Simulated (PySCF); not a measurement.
C5H5F3Si.
InChI=1S/C5H5F3Si/c6-5(7,8)4-1-2-9-3-4/h1-3H,9H2

Torsions of this conformer, `[F:1][C:2]([F:3])([F:4])[C:5]1=[CH:6][SiH2:7][CH:8]=[CH:9]1`: F1–C2–C5–C6 121°.

The closed-shell ground state was solved at several levels (PySCF, density fitting, gas phase, non-relativistic). Isolated species at its PBE0-D3(BJ)/def2-SVP geometry, gas phase.

| level | basis functions | total energy (Eh) | HOMO (eV) | LUMO (eV) | gap (eV) | dipole (D) |
| --- | --- | --- | --- | --- | --- | --- |
| B3LYP/pcSseg-1 | 185 | -782.5078 | -7.18 | -2.27 | 4.91 | 2.21 |
| PBE0/pcSseg-1 | 185 | -781.8486 | -7.43 | -2.12 | 5.31 | 2.22 |

**Question.** Estimate the row for PBE0/def2-SVPD, a basis of 233 functions; the other rows only guide the guess.

**Answer.** Total energy -781.4739 Eh, HOMO -7.45 eV, LUMO -2.14 eV, gap 5.31 eV, dipole 2.21 D.

**Question.** How far do the dipole and the HOMO energy spread over the levels?

**Answer.** The dipole runs from 2.21 to 2.22 D (mean 2.21 D) and the HOMO from -7.45 to -7.18 eV.

Wall time of the runs with 14 atoms in the input: B3LYP/pcSseg-1 NMR shielding, 22 s; PBE0/pcSseg-1 NMR shielding, 25 s; TDDFT PBE0/def2-SVPD, 1.8 min. They ran on one thread of Arm Neoverse V2. This isn't a like-for-like benchmark. The hosts were shared with other jobs.
